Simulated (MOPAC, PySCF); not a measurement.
Approach curve of the dimer F4Si ··· C6F6 (SMILES F[Si](F)(F)F and Fc1c(F)c(F)c(F)c(F)c1F), singlet. Monomers: optimised at B3LYP-D3(BJ) (def2-TZVP), held rigid. Orientation: lowest of the rigid-body minima from ten starts at GFN2-xTB. R is the distance of the centres of mass, along which the second monomer moves. The table gives interaction energies.

| R / Å | A | B | C |
|---|---|---|---|
| 3.44 | 7.16 | 12.75 | 17.71 |
| 3.56 | 4.46 | 9.61 | 12.95 |
| 3.81 | 1.60 | 5.77 | 6.98 |
| 4.00 | 0.72 | 4.09 | 4.52 |
| 4.18 | 0.34 | 2.90 | 3.05 |
| 4.43 | 0.12 | 1.71 | 1.77 |
| 4.72 | 0.03 | 0.88 | 0.92 |
| 4.97 | 0.00 | 0.50 | 0.52 |
| 5.48 | -0.02 | 0.16 | 0.16 |
| 6.17 | -0.03 | 0.05 | 0.03 |
| 7.23 | -0.02 | 0.02 | -0.01 |
| 8.47 | -0.01 | 0.01 | -0.01 |

Energies in kcal/mol.

Problem. Which curve belongs to which method? The methods are AM1, restricted, heats of formation (MOPAC); PM3, restricted, heats of formation in MOPAC; restricted Hartree-Fock/STO-3G, no counterpoise correction run with PySCF.

Solution. A is RHF/STO-3G; B is PM3; C is AM1.
